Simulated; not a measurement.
`[SiH3][SiH2][SeH]` + `O=CO[SiH3]` → `[SiH3]O[SiH2][SiH3]` + `O=C[SeH]`  (redistribution)

Gas-phase electronic energies from the program, PBE0-D4/def2-TZVP geometries. CCSD(T)/CBS is the MP2 limit (def2-TZVPP, def2-QZVPP) plus CCSD(T) − MP2 in def2-TZVPP, frozen cores. DFT in def2-TZVPP. HSE06 is defined as in plane-wave codes. For Se outer-core shells are correlated without core-valence functions, which leaves a few kJ/mol of doubt a bond. Scalar relativity is left out up to krypton. Each species was taken in one conformer, which may not be the lowest.

`[SiH3][SiH2][SeH]`:

Z-matrix (Å, degrees):
```
Si
Si 1 2.336
H 1 1.486 2 109.6
H 1 1.489 2 111.4 3 121.1
H 1 1.488 2 108.8 3 -119.1
Se 2 2.288 1 109.8 3 61.7
H 2 1.486 1 111.6 3 -53.2
H 2 1.488 1 111.3 3 -174.6
H 6 1.469 2 93.2 1 53.8
```

`O=CO[SiH3]`:

Z-matrix (Å, degrees):
```
Si
O 1 1.698
H 1 1.479 2 102.8
H 1 1.479 2 110.2 3 -118.2
H 1 1.479 2 110.2 3 118.2
C 2 1.330 1 117.6 3 180.0
O 6 1.198 2 124.3 1 0.0
H 6 1.099 2 111.4 1 -180.0
```

`[SiH3]O[SiH2][SiH3]`:

Z-matrix (Å, degrees):
```
Si
O 1 1.634
H 1 1.489 2 109.8
H 1 1.484 2 109.3 3 120.0
H 1 1.484 2 109.4 3 -120.0
Si 2 1.640 1 145.7 3 1.8
Si 6 2.347 2 111.8 1 -2.1
H 6 1.488 2 108.6 1 -123.4
H 6 1.488 2 108.8 1 119.2
H 7 1.488 6 111.0 2 60.7
H 7 1.489 6 108.8 2 -179.8
H 7 1.488 6 111.0 2 -60.2
```

`O=C[SeH]`:

```xyz
5

O     0.559   -1.542   -0.689
C    -0.004   -0.610   -0.211
Se    0.866    1.075    0.137
H    -1.069   -0.614    0.080
H    -0.351    1.691    0.682
```

Is it downhill or uphill in electronic energy at CCSD(T)/CBS, and by how much? (Estimate.)

The program gave: Nearly level: ΔE = -1.6 kJ/mol.

What do these levels give: revPBE-D4, BLYP-D4, PBE0-D4, r2SCAN0-D4, CAM-B3LYP-D4, ωB97X-V, B2PLYP, PBE, revPBE, HSE06, CCSD(T)/def2-SVP, CCSD/def2-TZVPP? (Estimate.)

Computed: revPBE-D4 -1.0, BLYP-D4 -16.3, PBE0-D4 7.1, r2SCAN0-D4 3.0, CAM-B3LYP-D4 -5.7, ωB97X-V 4.5, B2PLYP -6.9, PBE 2.8, revPBE 0.4, HSE06 7.9, CCSD(T)/def2-SVP 26.5, CCSD/def2-TZVPP -2.4 kJ/mol.

Largest T1 diagnostic among the species: 0.016.

From r2SCAN to r2SCAN0 (25 % exact exchange), in def2-TZVPP and without D4, ΔE moves by +6.3 kJ/mol. At CCSD(T), def2-SVP lies +28.1 kJ/mol from the extrapolated value and def2-TZVPP −0.6 kJ/mol.

Wall times of runs on species here (5 to 12 atoms): BLYP-D4/def2-TZVPP single point (4 runs), 1.6 to 2.7 s each; PBE-D4/def2-TZVPP single point (4 runs), 2 to 3.7 s each; CAM-B3LYP-D4/def2-TZVPP single point (4 runs), 2.6 to 5.5 s each; r2SCAN0-D4/def2-TZVPP single point (4 runs), 4 to 7.5 s each; PBE0-D4/def2-TZVP relaxation (4 runs), 23 s to 3.1 min each; PBE0-D4/def2-TZVP vibrational analysis (4 runs), 69 s to 3 min each. They ran on 2 to 4 threads of various Arm Neoverse processors (where recorded). Some hosts were shared, so the times are rough. The program was a development build.
